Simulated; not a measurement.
`CSC(O)[SiH3]` + H₂ → `CSCO` + SiH₄  (hydrogenolysis of a C–Si bond)

Program: an electronic-structure code. Geometries: PBE0-D4/def2-TZVP. ΔE: electronic, gas phase. CCSD(T)/CBS adds triple-zeta CCSD(T) − MP2 to the extrapolated MP2 energy (def2 sets, frozen cores). This one scheme is used for every species. DFT in def2-TZVPP. B3LYP here is the variant with VWN-RPA as its local correlation; programs differ in this. One conformer a species, not always the lowest.

```csv
level,ΔE (kJ/mol),difference from CCSD(T)/CBS
PBE-D4,-45.2,2.6
r2SCAN-D4,-48.2,-0.4
B3LYP-D4,-51.2,-3.4
ωB97X-V,-52.8,-5.0
B2PLYP,-57.7,-9.9
PBE,-53.4,-5.6
r2SCAN,-50.4,-2.6
PBE0,-58.0,-10.2
B3LYP,-64.3,-16.5
HF/def2-TZVPP,-82.5,-34.7
SCS-MP2/def2-TZVPP,-53.0,-5.2
CCSD(T)/def2-TZVPP,-52.3,-4.5
HF/def2-QZVPP,-82.1,-34.3
MP2/def2-QZVPP,-43.0,4.8
MP2/CBS(def2),-41.2,6.6
CCSD/CBS(def2),-53.6,-5.8
CCSD(T)/CBS,-47.8,0
```

Largest T1 diagnostic among the species: 0.012.

In def2-TZVPP, CCSD(T) changes the Hartree–Fock value by +30.2 kJ/mol (the triples alone add +5.8 kJ/mol) and MP2 changes it by +36.8 kJ/mol. The D4 term adds +13.1 kJ/mol with B3LYP and +7.2 kJ/mol with PBE0; it sums over pairs of atoms, weighted by their polarisabilities, and B3LYP, whose exchange is more repulsive, gets the larger term.

CCSD(T)/CBS has its own doubt, a few kJ/mol and more with outer-core shells, so smaller differences from it don't rank the levels.

Wall times of runs on species here (2 to 13 atoms): PBE-D4/def2-TZVPP single point (4 runs), 0.1 to 2.6 s each; CCSD(T)/def2-TZVPP single point (4 runs), 0.1 s to 3.7 min each. They ran on 2 to 4 threads of AMD EPYC 7B13 or Arm Neoverse V2 (where recorded). Some hosts were shared with other jobs. The program was a development build.
